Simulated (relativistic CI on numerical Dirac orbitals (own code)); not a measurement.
# Radial parameters of No⁷⁸⁺

These numbers are calculated, not measured: Dirac-Coulomb-Breit CI, orbitals from a KLI potential per configuration, model QED (radiative potential, 1s self-energy scaled to tabulated hydrogen-like ionisation energies), unscaled Slater integrals (own radial code, finite nucleus).

Slater integrals F^k, G^k are unscaled and averaged over j, outside the closed core [Ne]; ζ comes from projecting the Hamiltonian with its Breit term on Σ l·s of the shell.

- 3s²3p⁶3d⁶: F^2(3d,3d) = 887920, F^4(3d,3d) = 573410, ζ(3d) = 1.0316e+06 cm⁻¹; <r>(3d) = 0.1149, <r^2>(3d) = 0.01529 (bohr units).
- 3s²3p⁵3d⁷: ζ(3p) = 8.9037e+06, F^2(3d,3d) = 887240, F^4(3d,3d) = 572940, F^2(3p,3d) = 775550, G^1(3p,3d) = 827590, G^3(3p,3d) = 549530, ζ(3d) = 1.0266e+06 cm⁻¹; <r>(3p) = 0.1251, <r^2>(3p) = 0.01833, <r>(3d) = 0.1149, <r^2>(3d) = 0.01531 (bohr units).
- 3s²3p⁴3d⁸: F^2(3p,3p) = 759820, ζ(3p) = 8.9034e+06, F^2(3d,3d) = 886530, F^4(3d,3d) = 572460, F^2(3p,3d) = 775240, G^1(3p,3d) = 827660, G^3(3p,3d) = 549460, ζ(3d) = 1.0217e+06 cm⁻¹; <r>(3p) = 0.1251, <r^2>(3p) = 0.01834, <r>(3d) = 0.115, <r^2>(3d) = 0.01533 (bohr units).

Give the Racah parameters of the d shell in 3s²3p⁶3d⁶.

B = F²/49 − 5F⁴/441 = 11620 cm⁻¹ and C = 35F⁴/441 = 45509 cm⁻¹.

Averages of the first 10 configurations, taken without configuration mixing, which lowers the lowest level and can move excited configurations by several eV; other configurations of the list can lie among them:

```csv
Configuration,Parity,States,Average energy above the lowest level (eV)
3s²3p⁶3d⁶,even,210,525.9
3s²3p⁵3d⁷,odd,720,1799.8
3s²3p⁴3d⁸,even,675,3086.4
3s3p⁶3d⁷,even,240,3302.9
3p⁶3d⁸,even,45,6097.0
3s3p⁵3d⁸,odd,540,4574.2
3s²3p⁶3d⁵4s,even,504,4300.2
3s²3p⁶3d⁵4p,odd,1512,4876.2
3s²3p⁴3d⁷4s,even,3600,6834.2
3s²3p⁶3d⁵4d,even,2520,5373.6
```

The calculation behind this took 2.1 s on one thread (processor not recorded).
